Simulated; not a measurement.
The numbers below are computed, except where a source is named.
Lv, configuration [Rn] 5f14 6d10 7s2 7p4 (a chosen configuration; the ground configuration is not known). Level of theory: scalar-relativistic Kohn-Sham, PBE, spin-unpolarised, spherical densities, point nucleus; hard spherical wall at 5 bohr (a radial shooting solver on a logarithmic mesh with Libxc functionals).

Unscreened Slater integrals over Kohn-Sham orbitals (cm^-1). Empty in this configuration: 7d.

\begin{tabular}{lr}
integral & value \\ \hline
F0(7p,7p) & 74921 \\
F2(7p,7p) & 42943 \\
F0(7p,7s) & 83732 \\
G1(7p,7s) & 42353 \\
F0(7p,6d) & 88840 \\
F2(7p,6d) & 31912 \\
G1(7p,6d) & 13665 \\
G3(7p,6d) & 11211 \\
F0(7p,6p) & 91863 \\
F2(7p,6p) & 23369 \\
G0(7p,6p) & 3505.0 \\
G2(7p,6p) & 4927.1 \\
F0(7p,7d) & 67798 \\
F2(7p,7d) & 36782 \\
G1(7p,7d) & 37194 \\
G3(7p,7d) & 25547 \\
F0(7s,7s) & 101470 \\
F0(7s,6d) & 114360 \\
G2(7s,6d) & 38785 \\
F0(7s,6p) & 121810 \\
G1(7s,6p) & 15931 \\
F0(7s,7d) & 72848 \\
G2(7s,7d) & 11266 \\
F0(6d,6d) & 140030 \\
F2(6d,6d) & 75140 \\
F4(6d,6d) & 50862 \\
F0(6d,6p) & 157820 \\
F2(6d,6p) & 79571 \\
G1(6d,6p) & 90709 \\
G3(6d,6p) & 57578 \\
F0(6d,7d) & 76653 \\
F2(6d,7d) & 22265 \\
F4(6d,7d) & 10713 \\
G0(6d,7d) & 5025.9 \\
G2(6d,7d) & 6832.4 \\
G4(6d,7d) & 5809.2 \\
F0(6p,6p) & 187590 \\
F2(6p,6p) & 102990 \\
F0(6p,7d) & 79371 \\
F2(6p,7d) & 17618 \\
G1(6p,7d) & 9738.3 \\
G3(6p,7d) & 6913.5 \\
F0(7d,7d) & 63654 \\
F2(7d,7d) & 37824 \\
F4(7d,7d) & 27402 \\
\end{tabular}

Derived for the open shells (J is the average intra-shell exchange parameter used in DFT+U). 7p: J = F2/5 = 8589 cm^-1.

Cost: the calculation behind this took 0.28 s (wall time) on one thread (processor not recorded).
